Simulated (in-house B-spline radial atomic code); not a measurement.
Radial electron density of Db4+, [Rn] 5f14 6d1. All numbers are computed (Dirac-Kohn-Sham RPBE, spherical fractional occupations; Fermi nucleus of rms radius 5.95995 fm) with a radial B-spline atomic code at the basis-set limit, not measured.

Columns: r (bohr), 4πr²n(r) (electrons per bohr), bar.

```
 0.00019    5.805 #
0.000238    8.046 ##
0.000298    10.99 ##
0.000373    14.84 ###
0.000466    19.77 ####
0.000583    26.12 #####
0.000729    34.16 #######
0.000912    44.23 #########
 0.00114    56.54 ############
 0.00143    71.54 ###############
 0.00178    88.39 ###################
 0.00223    107.7 #######################
 0.00279      128 ###########################
 0.00349    147.7 ###############################
 0.00437    164.5 ##################################
 0.00546    175.5 #####################################
 0.00683    178.8 #####################################
 0.00854    173.8 ####################################
  0.0107    163.2 ##################################
  0.0134    153.9 ################################
  0.0167    154.5 ################################
  0.0209    169.6 ####################################
  0.0261    193.3 ########################################
  0.0327    209.2 ############################################
  0.0409    202.2 ##########################################
  0.0511    180.4 ######################################
   0.064    173.2 ####################################
    0.08    194.7 #########################################
     0.1    210.2 ############################################
   0.125    182.6 ######################################
   0.157    144.1 ##############################
   0.196    148.7 ###############################
   0.245    159.7 #################################
   0.306    122.4 ##########################
   0.383    73.38 ###############
   0.479    60.51 #############
   0.599    59.55 ############
   0.749     46.5 ##########
   0.937    30.79 ######
    1.17     19.4 ####
    1.47    10.53 ##
    1.83    4.569 #
    2.29    1.451 
    2.87   0.3547 
    3.59  0.06777 
    4.49 0.008375 
    5.61 0.0005399 
    7.02 1.36e-05
```

On this grid the curve has 4 maxima, near 0.00683, 0.0327, 0.1, 0.245 bohr.

The 5f5/2 radial function P(r) = rR(r), positive near the nucleus, with its small component Q(r) (sign convention: Q ≈ (P' + κP/r)/2c):

```csv
r (bohr),P,Q
0.0167,0.00242,0.002916
0.0261,0.01038,0.00822
0.0409,0.04072,0.02032
0.064,0.1352,0.0407
0.1,0.3481,0.05935
0.157,0.6076,0.05066
0.245,0.5014,0.007097
0.383,-0.2897,-0.02948
0.599,-1.088,-0.02545
0.937,-1.02,-0.008065
1.47,-0.4852,-0.0008139
2.29,-0.1232,0.000186
3.59,-0.01255,4.45e-05
```

Cost: the calculation behind this took 3.7 s (wall time) on one thread (processor not recorded).
